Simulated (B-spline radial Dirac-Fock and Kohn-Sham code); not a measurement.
## X-ray scattering factor of Br²⁹⁺

System: Br²⁹⁺, configuration [He] 2s2 2p2.

The computed values come from a radial atomic solver: relativistic Hartree-Fock (Dirac-Fock) wave functions, averaged over the configuration. f₀ is the Fourier transform of the spherical electron density, S the Waller-Hartree incoherent function, and s = sin θ/λ.

```
s (Å⁻¹)     f₀      S
      0  6.000  0.000
   0.04  5.998  0.002
   0.05  5.997  0.004
   0.07  5.995  0.007
   0.08  5.994  0.010
    0.1  5.990  0.015
   0.12  5.986  0.021
   0.15  5.977  0.033
   0.18  5.968  0.048
   0.23  5.947  0.078
   0.28  5.922  0.115
   0.34  5.886  0.168
   0.42  5.827  0.253
   0.52  5.738  0.381
   0.64  5.609  0.563
   0.78  5.434  0.805
   0.96  5.174  1.152
   1.19  4.801  1.624
   1.46  4.334  2.173
   1.79  3.765  2.780
    2.2  3.121  3.387
   2.71  2.480  3.915
   3.33  1.950  4.319
```

f₀ starts at the number of electrons, 6, and has fallen to half at s ≈ 2.30 Å⁻¹. The sum of ⟨r²⟩ over the electrons is 0.1361 bohr².
